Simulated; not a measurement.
Program: an electronic-structure code.

Input file:

```yaml
crystal:
  lattice:
    - [0.0, 5.43, 5.43]
    - [5.43, 0.0, 5.43]
    - [5.43, 5.43, 0.0]
  atoms:
    - { symbol: Si, position: [-0.00304284, 0.02796747, -0.03711493] }
    - { symbol: Si, position: [0.1421119, 0.1051241, 0.12863411] }
    - { symbol: Si, position: [-0.00832551, 0.03183876, 0.46866112] }
    - { symbol: Si, position: [0.08562024, 0.17566335, 0.58601772] }
    - { symbol: Si, position: [0.0602991, 0.48120496, -0.02543291] }
    - { symbol: Si, position: [0.1411799, 0.66028532, 0.07030463] }
    - { symbol: Si, position: [0.01848479, 0.52619146, 0.45685209] }
    - { symbol: Si, position: [0.17454854, 0.62224461, 0.57763424] }
    - { symbol: Si, position: [0.48595325, -0.05456957, 0.03555475] }
    - { symbol: Si, position: [0.60564632, 0.08083169, 0.15954262] }
    - { symbol: Si, position: [0.46614672, 0.00682392, 0.53424919] }
    - { symbol: Si, position: [0.61886781, 0.10891493, 0.64498729] }
    - { symbol: Si, position: [0.51019332, 0.48268407, 0.02291685] }
    - { symbol: Si, position: [0.70297221, 0.55218107, 0.13133976] }
    - { symbol: Si, position: [0.52552718, 0.47463981, 0.49913104] }
    - { symbol: Si, position: [0.63721573, 0.64621555, 0.60066977] }
    - { symbol: Cu, position: [0.67807764, 0.26638002, 0.80540811] }
total_charge: 1
basis:
  ecutwfc: 420.0
kpoints:
  mp_grid: { grid: [2, 2, 2] }
hamiltonian:
  xc: pbe
  pseudopotentials: { kind: paw, paw: { folder: soft_1 } }
scf:
  occupations: { method: fermi_dirac, width: 0.02 }
  lower_state_search: "off"
  max_iter: 3
md:
  timestep: 3.0
  n_steps: 25
  ensemble: nvt_nose_hoover
  temperature: 1260.0
  initial_velocities: maxwell_boltzmann
  seed: 339849
  nose_hoover: { tau: 200.0, chain_length: 3 }
```

Launched with:

```bash
$ dft run input.yaml --threads 1 --pin off --max-ram 3072MiB --backend cpu --events-out ev --progress --plain --runs-dir out
```

Problem. What happens when this is run?

Solution. The run did not converge.

```
[...]
Error: did not converge after 3 iterations: dr2 = 7.36e-1 (threshold 1.70e-8), under the density mixer `msr1`, which `scf.mixing.algorithm: auto` chose by the deck's other keys (type `scf.mixing.algorithm: msr1` to keep it); raise `scf.max_iter`, which need not help a stalled SCF, or adjust the mixing (`scf.mixing`) or, under a smearing, its width (`scf.occupations.width`, in either direction: another width is another result); this run sums exchange and correlation on more points than the dense …
```

The run behind this (17 atoms in its input, 3 SCF iterations) lasted 5 s of wall time on one thread of Arm Neoverse V2, with a peak memory of 0.52 GiB. The host was shared, so the time is rough. The program was a development build.
